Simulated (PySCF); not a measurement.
Bonds: W1-C2, W1-C8, W1-C10, W1-C12, W1-C14, W1-C16, C2-N3, N3-C4, C8-O9, C10-O11, C12-O13, C14-O15, C16-O17. C4 carries H5, H6, H7.

All values are calculated (PySCF): shielding tensors at KT2/pcSseg-1 (def2-TZVP on W) (GIAO), coordinates at the PBE0-D3(BJ)/def2-SVP level. scalar relativity only through the core potential, no solvent, fast rotation and ring inversion assumed for equivalent nuclei, one conformer.

Referencing at the same level of theory: 13C (σ = 183.22 ppm), 1H (σ = 31.18 ppm) against TMS; 15N (σ = 264.30 ppm) against NH3; H2O for 17O (σ = 330.66 ppm).

```
          atoms  nucleus  count  δ (ppm)
             O9      17O      1    392.2
C10/C12/C14/C16      13C      4    190.4
             C8      13C      1        ?
       H5/H6/H7       1H      3        ?
O11/O13/O15/O17      17O      4    388.6
             N3      15N      1    166.7
             C4      13C      1     27.9
             C2      13C      1    151.5
```

Q: Complete the table.

A: 
- C8: 191.8 ppm, carbon bonded to O, W
- H5/H6/H7: 3.42 ppm, hydrogen on a carbon bonded to N

W is described by an effective core potential, so it has no shielding of its own here; spin–orbit effects on the atoms bonded to it, which can be large, are absent, and the values of these neighbours are rough. Shifts are as computed, not scaled to solution data. Of 1313 compounds with measured shifts, 239 miss one by over three times the rms of a fit or turn the order of signals round; such compounds aren't used in these exercises. Unscaled 17O shifts of doubly bonded oxygen tend to come out too high, by tens of ppm or more. Experimental scales use liquid or dissolved standards, which lie at an offset from isolated NH3 (liquid NH3: subtract about 20 ppm) and H2O (liquid H2O: subtract about 36 ppm). Unscaled 15N shifts of sp2 nitrogen come out 20 to 40 ppm too high even then.

Cost: the KT2/pcSseg-1 W:def2-TZVP NMR shielding run behind this (17 atoms in its input) took 54 s of wall time on 2 threads of Intel Xeon Platinum 8488C, with a peak memory of 2.2 GiB. The host was shared, so the time is rough.
